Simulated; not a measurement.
`[OH][Al]([Cl])[Br]` + `N[CH](O)[GeH3]` → `[NH2][Al]([OH])[Br]` + `O[CH](Cl)[GeH3]`  (redistribution)

Gas-phase electronic energies from the program, PBE0-D4/def2-TZVP geometries. CCSD(T)/CBS adds triple-zeta CCSD(T) − MP2 to the extrapolated MP2 energy (def2 sets, frozen cores). DFT in def2-TZVPP. For Br, Ge outer-core shells are correlated without core-valence functions, which leaves a few kJ/mol of doubt a bond. Scalar relativity is left out up to krypton. One conformer a species, not always the lowest.

Q: Is it downhill or uphill in electronic energy at CCSD(T)/CBS, and by how much? (An estimate is asked.)

A: the program gave: Uphill: ΔE = +45.9 kJ/mol.

Q: What do these levels give: ωB97M-V, B2PLYP, PBE0, HF/def2-TZVPP, HF/def2-QZVPP, SCS-MP2/def2-QZVPP? (An estimate is asked.)

A: the program gave: ωB97M-V 45.9, B2PLYP 44.2, PBE0 49.4, HF/def2-TZVPP 52.9, HF/def2-QZVPP 52.0, SCS-MP2/def2-QZVPP 44.3 kJ/mol.

Largest T1 diagnostic among the species: 0.011.

In def2-TZVPP, CCSD(T) changes the Hartree–Fock value by −6.1 kJ/mol (the triples alone add −1.6 kJ/mol) and MP2 changes it by −7.4 kJ/mol. From PBE to PBE0 (25 % exact exchange), in def2-TZVPP and without D4, ΔE moves by +3.7 kJ/mol.

Wall-clock times of runs on species here (5 to 11 atoms): PBE0-D4/def2-TZVPP single point (4 runs), 2.8 to 6 s each; CCSD(T)/def2-TZVPP single point (4 runs), 34 s to 3.1 min each. They ran on 2 to 4 threads of Arm Neoverse V1 or Arm Neoverse V2 (where recorded). Some hosts were shared with other jobs. The program was a development build.
